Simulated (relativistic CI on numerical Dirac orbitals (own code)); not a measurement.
Rg93+: q coefficients and field-shift factors

Method of calculation: Dirac-Coulomb-Breit CI, separate exchange-only KLI orbitals for each configuration, derivatives by finite differences, unscaled Slater integrals, QED left out (own radial code, finite nucleus).

Configurations in the expansion (outside the closed core [Ne]): 3s2 3p6, 3s2 3p5 3d, 3s 3p6 3d, 3s2 3p5 4s, 3p6 3d2, 3p5 3d3, 3p5 3d2 4s. Double excitations out of closed p, d and f shells are left out; levels of such configurations are missing from the list, as are those of other unlisted configurations, and high levels can miss mixing partners.

With x = (α/α₀)² − 1 an excitation energy changes as ω = ω₀ + qx; K = 2q/ω₀ is the relative enhancement. Terms are leading LS components, so labels can repeat. The field-shift factor is F = δν/δ⟨r²⟩ for the transition from the lowest level.

Lowest level 3s2 3p6 1S_0.

```
           Level  ω₀ (cm⁻¹)    q (cm⁻¹)       K  F (GHz/fm²)
3s2 3p5 3d 3P°_0    3327640      449600    0.27          777
3s2 3p5 3d 3P°_1    3499250      451900   0.258          788
3s2 3p5 3d 3F°_3    3505586      413100   0.236          782
3s2 3p5 3d 3D°_2    3576086      438400   0.245          788
3s2 3p5 3d 3F°_4    7492560   4.711e+06    1.26         1840
3s2 3p5 3d 1D°_2    7579088   4.736e+06    1.25         1840
3s2 3p5 3d 3D°_3    7723670    4.74e+06    1.23         1850
3s2 3p5 3d 1P°_1    8120205   4.782e+06    1.18         1840
3s2 3p5 3d 3F°_2   25855437   3.965e+07    3.07       -67800
3s2 3p5 3d 3D°_1   26397585   3.984e+07    3.02       -68000
  3s 3p6 3d 3D_1   29408333   4.018e+07    2.73      -320000
  3s 3p6 3d 3D_2   29515092   4.021e+07    2.72      -320000
3s2 3p5 3d 3P°_2   29984931   4.403e+07    2.94       -66800
3s2 3p5 3d 3F°_3   30047960   4.402e+07    2.93       -66800
  3s 3p6 3d 3D_3   33488291   4.449e+07    2.66      -319000
  3s 3p6 3d 1D_2   33699568   4.458e+07    2.65      -320000
3s2 3p5 4s 3P°_2   45369390  -1.315e+07   -0.58       129000
3s2 3p5 4s 1P°_1   45429856  -1.312e+07  -0.577       129000
    3p6 3d2 3F_2   59056461   8.043e+07    2.72      -640000
    3p6 3d2 3P_0   59419223   8.049e+07    2.71      -640000
   3p5 3d3 3D°_2   62430981   8.085e+07    2.59      -639000
   3p5 3d3 3P°_1   62541811   8.088e+07    2.59      -639000
   3p5 3d3 3F°_3   62556068   8.083e+07    2.58      -639000
```

At this charge energies of transitions that change n are usually good to better than 1 %, and those within a shell (Δn = 0) to a few per cent.
